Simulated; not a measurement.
A structure relaxed at PBE-D4/def2-SVP, charge 0, singlet:

| atom | x (Å) | y (Å) | z (Å) |
| --- | --- | --- | --- |
| Cu1 | -1.148 | -2.009 | 0.233 |
| O2 | -0.891 | -0.496 | 1.437 |
| C3 | -0.218 | 0.553 | 1.149 |
| C4 | -0.146 | 1.603 | 2.233 |
| C5 | 0.445 | 0.782 | -0.086 |
| C6 | 0.447 | -0.119 | -1.164 |
| C7 | 1.229 | 0.327 | -2.425 |
| F8 | 2.528 | 0.567 | -2.121 |
| F9 | 0.712 | 1.476 | -2.923 |
| F10 | 1.188 | -0.603 | -3.387 |
| O11 | -0.111 | -1.259 | -1.249 |
| H12 | 0.308 | 1.158 | 3.143 |
| H13 | -1.174 | 1.910 | 2.513 |
| H14 | 0.435 | 2.495 | 1.935 |
| H15 | 0.993 | 1.726 | -0.211 |
| C16 | -2.020 | -3.555 | 0.406 |
| O17 | -2.578 | -4.557 | 0.516 |

(1) Give its formula, name or SMILES and point group.

(2) Summarise the bond lengths by kind (pairs closer than 1.2 times the sum of covalent radii, bridged metal pairs left out).

## Answers

(1) Cu(tfac)(CO) (C₆H₄CuF₃O₃). Point group Cs (tolerance 0.1 Å).

(2) 4 × C–C 1.41 to 1.55 Å; 3 × C–O 1.15 to 1.28 Å; 3 × C–F 1.34 to 1.36 Å; 2 × Cu–O 1.95 to 1.96 Å; 1 × C–Cu 1.78 Å; 4 × C–H 1.10 to 1.11 Å. The metal has 3 neighbours: O 1.95 Å, O 1.96 Å, C 1.78 Å.

Time and hardware: the PBE-D4/def2-SVP relaxation behind this (17 atoms in its input) took 24 s (wall time) on one NVIDIA H100 GPU, with 2 threads of AMD EPYC 7R13. The host and GPU were shared with other jobs. The program was a development build.
